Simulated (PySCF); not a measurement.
# Radon: a sound run and one with changed settings

Sound run: Rn⁺ [Xe] 4f14 5d10 6s2 6p5, Rn²⁺ [Xe] 4f14 5d10 6s2 6p4. All numbers are calculated (PySCF 2.14, a scalar-relativistic core potential, in def2-TZVP with the def2 core potential (60 electrons)). The sound run starts from symmetry-adapted Hartree-Fock orbitals and uses a fine grid where one is needed.

A second run was set up differently.

| species | method | sound run (hartree) | changed run (hartree) | converged |
| --- | --- | --- | --- | --- |
| Rn⁺ | UHF | -287.14746 | -282.74772 | no |
| Rn⁺ | r2SCAN | -288.39061 | -266.55114 | no |
| Rn⁺ | PBE0 | -288.27842 | -266.99299 | no |
| Rn²⁺ | UHF | -286.45504 | -285.06502 | no |
| Rn²⁺ | r2SCAN | -287.66232 | -282.64296 | no |
| Rn²⁺ | PBE0 | -287.54838 | -283.33017 | no |

(1) What was changed?
A. radial grid too coarse
B. all electrons correlated in a valence basis
C. angular grid far too coarse
D. too few SCF iterations

Results:

(1) D. It used initial guess 1e, at most 2 SCF cycles. The SCF was stopped early; the energies are upper bounds that still move, and correlated levels were skipped or rest on poor orbitals.

Run times: 16 of the runs behind this (PySCF; 6 unconverged or failed) lasted 0.04 to 2.3 s of wall time each (median 0.8 s), on one thread of Arm Neoverse V1. The hosts were shared with other jobs, which can slow a run. Work shared with other runs, such as the integrals, isn't counted.
